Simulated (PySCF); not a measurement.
Cartesian coordinates in Å; atom numbers follow the order of the lines, from 1:
```xyz
11

Ru    0.118   -0.005    0.113
H     0.219    0.008    1.745
C     0.305   -0.022   -1.837
O     0.472   -0.034   -2.963
H     1.748    0.004    0.234
C    -1.835   -0.015    0.276
O    -2.963   -0.023    0.428
C     0.383    1.886    0.375
O     0.613    2.976    0.603
C     0.400   -1.888    0.405
O     0.639   -2.972    0.652
```

Geometry: PBE0-D3(BJ)/def2-SVP; GIAO shifts from PySCF 2.14, gas phase, scalar relativity only through the core potential, averaged over equivalent atoms.

At wB97X-D/pcSseg-1 (def2-TZVP on Ru) (186 basis functions, 45 s wall time on 1 thread of an Intel Xeon Platinum 8259CL, shared host):
```json
{"atoms": "H2/H5", "δ (ppm)": "-5.60"}
{"atoms": "C8/C10", "δ (ppm)": "216.9"}
{"atoms": "C3/C6", "δ (ppm)": "214.4"}
{"atoms": "O9/O11", "δ (ppm)": "423.1"}
{"atoms": "O4/O7", "δ (ppm)": "421.6"}
```

Scale: TMS for ¹H (σref 31.38), ¹³C (σref 184.54); H2O for ¹⁷O (σref 333.19) (reference shieldings calculated alike).

Predict the values at PBE0/pcSseg-1 (def2-TZVP on Ru) on the same geometry.

Answers


| atoms | δ at PBE0/pcSseg-1 (def2-TZVP on Ru) | change |
| --- | --- | --- |
| H2/H5 | -5.28 | +0.32 |
| C8/C10 | 215.1 | -1.8 |
| C3/C6 | 212.5 | -1.9 |
| O9/O11 | 422.8 | -0.3 |
| O4/O7 | 421.2 | -0.4 |

Shifts are taken against calculated references (same method and geometry level): ¹H (σ = 31.27 ppm) and ¹³C (σ = 184.41 ppm) vs TMS; H2O for ¹⁷O (σ = 334.56 ppm).

The largest change is at C3/C6 (carbon bonded to O, Ru). Cost: 186 basis functions, 52 s wall time on 1 thread of an Intel Xeon Platinum 8259CL, shared host.

Ru is described by an effective core potential, so it has no shielding of its own here; spin–orbit effects on the atoms bonded to it, which can be large, are absent, and the values of these neighbours are rough. Unscaled 17O shifts of doubly bonded oxygen tend to come out too high, by tens of ppm or more. Experimental scales use liquid or dissolved standards, which lie at an offset from isolated H2O (liquid H2O: subtract about 36 ppm).
